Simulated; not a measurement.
`B[SiH](C)OC` + HCl → `B[SiH](C)Cl` + CH₃OH at 700 K and 1 bar (ligand exchange at the Si–O bond).

Program: an electronic-structure code. Geometries: PBE0-D4/def2-TZVP. ΔE: electronic, gas phase. CCSD(T)/CBS adds triple-zeta CCSD(T) − MP2 to the extrapolated MP2 energy (def2 sets, frozen cores). This one scheme is used for every species. One conformer a species, not always the lowest.

```
      species  CCSD(T)/CBS energy (Eh)  H − E (kJ/mol)  S (J/(mol·K))
`B[SiH](C)OC`               -470.56990           379.7          523.8
          HCl               -460.38127            38.4          211.8
`B[SiH](C)Cl`               -815.33808           252.3          456.0
        CH₃OH               -115.61712           170.8          288.5
```

H − E and S are ideal-gas, rigid-rotor, harmonic terms from PBE0-D4/def2-TZVP, for one conformer and one mirror image of each species. 1 Eh = 2625.50 kJ/mol, R = 8.31446 J/(mol·K).

Task: By hand: ΔE, ΔH, ΔS and ΔG.

Result: ΔE = (-815.33808) + (-115.61712) − (-470.56990) − (-460.38127) = -0.00403 Eh = -10.6 kJ/mol. Δ(H − E) = 252.3 + 170.8 − 379.7 − 38.4 = 5.0, so ΔH = -5.6 kJ/mol. ΔS = 456.0 + 288.5 − 523.8 − 211.8 = 8.9 J/(mol·K). ΔG = -5.6 − 700 × (8.9)/1000 = -11.8 kJ/mol.

Task: By hand: the equilibrium constant, and the temperature at which ΔG would vanish if ΔH and ΔS stayed fixed.

Result: log₁₀ K = −ΔG/(RT ln 10) = 0.9. ΔH and −TΔS have one sign here, so there is no such temperature. One of them is within its doubt of zero, so this could turn.

TΔS isn't small against ΔH here. A doubt of 5 kJ/mol in ΔE shifts log₁₀ K by 0.4 here. Other conformers and mirror images would add mixing entropy, several J/(mol·K) or more a flexible species. These are equilibria of isolated gas molecules and say nothing of rates. Largest T1 diagnostic: 0.011 (customary marks: 0.02 for closed shells, 0.045 for open ones).

Wall times of runs on species here (2 to 14 atoms): PBE0-D4/def2-TZVP relaxation (4 runs), 0.65 to 86 s each; PBE0-D4/def2-TZVP vibrational analysis (4 runs), 1.5 s to 3.4 min each. They ran on 2 to 4 threads of Arm Neoverse V2 (where recorded). Some hosts were shared, so the times are rough. The program was a development build.
